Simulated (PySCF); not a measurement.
Two species compared at the same levels of theory.

First species: C5H7OP.
SMILES: `O=C=PC1CCC1`

Second species: C6H4.
SMILES with atom numbers: `[CH:1]#[C:2]/[CH:3]=[CH:4]\[C:5]#[CH:6]` (hydrogens: H7 on C1; H8 on C3; H9 on C4; H10 on C6)

Cartesian coordinates in Å at the GFN2-xTB level; atoms count from 1:
```
atom  x, y, z in Å
C1    -1.2110   -2.0069    0.7396
C2    -1.1560   -0.8160    0.5885
C3    -1.1221    0.5789    0.4177
C4    -0.0099    1.2648    0.1124
C5     1.2493    0.6669   -0.0696
C6     2.3368    0.1806   -0.2283
H7    -1.2498   -3.0468    0.8704
H8    -2.0653    1.0947    0.5472
H9    -0.0452    2.3405   -0.0063
H10    3.2823   -0.2521   -0.3654
```

Levels: B3LYP/def2-SVPD for dipole moment, HOMO energy, LUMO energy, HOMO–LUMO gap, static isotropic polarisability and electronic spatial extent ⟨r²⟩ about the centre of nuclear charge; TDDFT B3LYP/def2-SVPD for lowest singlet excitation; TDA B3LYP/def2-SVPD for lowest triplet excitation (Tamm–Dancoff); GFN2-xTB for rotational constant A and rotational constant C. Geometries: GFN2-xTB. Each structure is a single optimised conformer of the isolated species, non-relativistic unless stated; the electronic structure was computed with PySCF and density fitting.

The conformers computed, where there is a choice (atom-mapped SMILES and torsion angles):
- `[O:1]=[C:2]=[P:3][CH:4]1[CH2:5][CH2:6][CH2:7]1`: C2–P3–C4–C5 54°

Values for the first species:

* Dipole moment: 2.37 D
* HOMO energy: -6.28 eV
* LUMO energy: -2.08 eV
* HOMO–LUMO gap: 4.20 eV
* Lowest singlet excitation: 2.73 eV
* Lowest triplet excitation (Tamm–Dancoff): 2.38 eV
* Static isotropic polarisability: 84.4 au
* Electronic spatial extent ⟨r²⟩ about the centre of nuclear charge: 926 bohr²
* Rotational constant A: 3.576 GHz
* Rotational constant C: 1.357 GHz

Problem. Estimate the same properties for the second species, and the change in each.

Solution. 
```csv
property,first,second,second less first
dipole moment,2.37 D,0.16 D,-2.21 D
HOMO energy,-6.28 eV,-6.68 eV,-0.40 eV
LUMO energy,-2.08 eV,-1.89 eV,+0.19 eV
HOMO–LUMO gap,4.20 eV,4.79 eV,+0.59 eV
lowest singlet excitation,2.73 eV,4.70 eV,+1.97 eV
lowest triplet excitation (Tamm–Dancoff),2.38 eV,2.80 eV,+0.42 eV
static isotropic polarisability,84.4 au,73.5 au,-10.9 au
electronic spatial extent ⟨r²⟩ about the centre of nuclear charge,926 bohr²,598 bohr²,-328 bohr²
rotational constant A,3.576 GHz,7.058 GHz,+3.482 GHz
rotational constant C,1.357 GHz,1.938 GHz,+0.581 GHz
```

On the first: 1 of the 8 computed singlets lies in the visible range (750 to 380 nm, 1.65 to 3.26 eV), with an oscillator strength of 0.001. The polarisability is 12.50 Å³ as a volume (1 au = 0.148185 Å³), or 1.41 au for each of the 60 electrons.

On the second: In atomic units the dipole is 0.06 e·bohr (1 au = 2.5417 D). No computed singlet falls in the visible range (750 to 380 nm, 1.65 to 3.26 eV); S1 lies 1.44 eV above its blue end.

Cost: of two timed runs behind this (TDDFT B3LYP/def2-SVPD; inputs of 10 to 14 atoms), the shorter needed 10 s of wall time and the longer 38 s, on one thread (processor not recorded).
